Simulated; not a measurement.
La, 57 electrons, occupied as [Xe] 5d0.75 6s2 6p0.25 (fractional occupations, a model configuration). Calculated with a radial shooting solver on a logarithmic mesh with Libxc functionals: Dirac Kohn-Sham, PBE, spin-unpolarised, spherical densities, finite nucleus; open shells are shared between the two j in proportion to 2j + 1; Fermi nuclear charge, rms radius 4.855 fm.

X-ray form factor f0, the Fourier transform of the density (f0(0) = 57):

sin(theta)/lambda (1/angstrom),f0 (electrons)
0.05,55.356
0.1,51.971
0.15,48.503
0.2,45.227
0.25,42.124
0.3,39.260
0.4,34.410
0.5,30.515
0.6,27.226
0.8,22.042
1,18.566
1.25,15.727
1.5,13.477
2,9.550

Run time: the run behind this took 0.14 s (wall time) on one thread of Arm Neoverse V2. The host was shared with other jobs, which can slow a run.
